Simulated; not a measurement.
The gradient vanishes at this geometry of [BClH]+ (point group Cs).

```xyz
3

B     -0.2940     0.6121     0.1220
Cl     1.3420    -0.2324    -0.0352
H     -1.0480    -0.3797    -0.0869
```
Charge +1, spin multiplicity 3.

Q: Minimum or saddle, according to PBE/6-31G, unrestricted as run?

A: Minimum. Harmonic wavenumbers (cm⁻¹): 480, 803, 2087. At this level the state lies 99.9 kcal/mol above the end found at multiplicity 1. At this point <S²> = 2.00.
